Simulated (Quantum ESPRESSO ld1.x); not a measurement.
The numbers below are computed, except where a source is named.
Question: Species: Pu. Configuration: [Rn] 5f6 7s2. Level of theory: scalar-relativistic Kohn-Sham, PBE, spin-unpolarised, spherical densities, point nucleus (ld1.x of Quantum ESPRESSO 7.5). Some entries of the table are withheld. Estimate them.

| orbital | occ. | eigenvalue (hartree) | <1/r> (bohr^-1) | <r> (bohr) |
|---|---|---|---|---|
| 1s | 2 | -4498.50 | 128.1 | (1) |
| 2s | 2 | -847.999 | 30.17 | 0.05542 |
| 2p | 6 | -698.390 | 24.83 | 0.05200 |
| 3s | 2 | -215.543 | 11.09 | 0.1430 |
| 3p | 6 | -174.262 | 9.597 | 0.1479 |
| 3d | 10 | -139.807 | 8.882 | 0.1347 |
| 4s | 2 | -55.5724 | 4.845 | 0.3091 |
| 4p | 6 | -42.1102 | 4.233 | 0.3340 |
| 4d | 10 | -29.0255 | 3.824 | 0.3462 |
| 4f | 14 | -15.3051 | 3.483 | 0.3404 |
| 5s | 2 | -12.3976 | 2.200 | 0.6390 |
| 5p | 6 | -8.19511 | 1.890 | 0.7210 |
| 5d | 10 | -3.89444 | 1.572 | 0.8433 |
| 6s | 2 | -1.80125 | 0.9317 | 1.416 |
| 6p | 6 | -0.82249 | 0.7261 | 1.778 |
| 7s | 2 | -0.14156 | (2) | (3) |
| 5f | 6 | -0.07247 | 0.9615 | 1.442 |
| 6d | 0 | -0.04836 | 0.3610 | 3.698 |
| 7p | 0 | -0.03536 | 0.1926 | 6.419 |

Answer: 
(1) 1s <r> (bohr): 0.01320
(2) 7s <1/r> (bohr^-1): 0.3022
(3) 7s <r> (bohr): 4.128

Timing: the run behind this needed 1.8 s of wall time on one thread (processor not recorded).
